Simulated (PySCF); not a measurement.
Job file and geometry (Å, from GFN2-xTB) of an NMR shielding run on SMILES N#C[C@H]1C=C([CH2][GeH3])C1, C6H9GeN, GIAO PBE0/pcSseg-1 NMR shielding, non-relativistic, gas phase (PySCF); density fitting, a coarse starting grid and PySCF grid level 2 are the driver's defaults:

```
$ OMP_NUM_THREADS=1 python probes_run.py task.json out

{"job": {"kind": "nmr", "xc": "PBE0", "basis": "pcSseg-1"}, "charge": 0, "multiplicity": 1}
N     -4.042604     1.213096     0.079283
C     -3.136935     0.559525     0.327827
C     -1.981279    -0.238057     0.620958
C     -1.098269    -0.552176    -0.571081
C     -0.060645     0.148807    -0.111609
C      1.312257     0.429550    -0.566559
Ge     2.643940    -0.636921     0.450371
C     -0.758979     0.570017     1.157189
H     -2.270089    -1.096789     1.232924
H     -1.298560    -1.123181    -1.457891
H      1.409936     0.198589    -1.628554
H      1.541072     1.488008    -0.423193
H      4.031263    -0.361266    -0.033325
H      2.596071    -0.302948     1.906895
H      2.372162    -2.099122     0.313466
H     -0.332422     0.174688     2.079228
H     -0.933917     1.640210     1.263622
```

**Question.** What does the program print?

**Answer.** 
```
coarse grid: 65864 points
cycle   1  E = -2364.7776876231  dE =  4.834e-01  |g| = 9.451e-01  |ddm| = 3.976e+00
cycle   2  E = -2364.6480810956  dE =  1.296e-01  |g| = 1.192e+00  |ddm| = 1.349e+00
cycle   3  E = -2364.8361145413  dE = -1.880e-01  |g| = 3.924e-01  |ddm| = 1.009e+00
cycle   4  E = -2364.8674923120  dE = -3.138e-02  |g| = 8.452e-02  |ddm| = 2.961e-01
cycle   5  E = -2364.8686841679  dE = -1.192e-03  |g| = 1.275e-02  |ddm| = 7.720e-02
cycle   6  E = -2364.8687210130  dE = -3.685e-05  |g| = 4.823e-03  |ddm| = 1.845e-02
cycle   7  E = -2364.8687254700  dE = -4.457e-06  |g| = 2.014e-03  |ddm| = 6.155e-03
final grid: 139632 points
cycle   8  E = -2364.8687380954  dE =  2.054e-06  |g| = 3.533e-03  |ddm| = 5.994e-03
cycle   9  E = -2364.8687306095  dE =  7.486e-06  |g| = 6.494e-03  |ddm| = 9.346e-03
cycle  10  E = -2364.8687412414  dE = -1.063e-05  |g| = 1.951e-04  |ddm| = 6.029e-03
cycle  11  E = -2364.8687412496  dE = -8.282e-09  |g| = 5.212e-05  |ddm| = 1.961e-04
cycle  12  E = -2364.8687412501  dE = -4.657e-10  |g| = 1.632e-05  |ddm| = 4.276e-05
converged SCF energy = -2364.8687412501

GIAO shielding tensors (ppm)
atom      isotropic    diamagn.    paramagn.     s11        s22        s33       span
  0 N      -31.321     339.719    -371.040   -192.180   -184.570    282.788    474.968
  1 C       62.149     259.449    -197.299    -56.380    -52.343    295.171    351.551
  2 C      161.728     255.935     -94.207    149.038    161.167    174.980     25.942
  3 C       56.027     250.088    -194.061    -43.743     74.378    137.447    181.190
  4 C       25.947     258.562    -232.615    -93.365     28.170    143.036    236.401
  5 C      169.700     247.436     -77.736    149.902    166.604    192.595     42.693
  6 Ge    1560.973    2754.658   -1193.685   1464.410   1537.375   1681.134    216.723
  7 C      147.417     248.173    -100.755    130.983    150.064    161.205     30.223
  8 H       28.554      28.750      -0.196     23.573     28.399     33.689     10.116
  9 H       25.870      33.984      -8.114     23.927     25.182     28.501      4.574
 10 H       29.453      30.193      -0.741     24.378     28.538     35.443     11.065
 11 H       29.793      29.730       0.063     24.889     28.467     36.024     11.135
 12 H       28.018      28.072      -0.054     21.391     22.347     40.316     18.925
 13 H       28.036      28.946      -0.910     21.212     24.017     38.879     17.667
 14 H       28.334      28.867      -0.533     21.887     23.573     39.544     17.658
 15 H       28.708      30.706      -1.997     25.071     28.703     32.352      7.281
 16 H       29.122      30.402      -1.281     25.505     28.536     33.325      7.820
```

Relativistic effects, spin–orbit coupling among them, are left out; they matter for Ge and for the light atoms bonded to it.

Size and cost of the density-fitted run: 205 basis functions, 71 s wall time on 1 thread of an Arm Neoverse N1, shared host; peak memory 1 GiB.
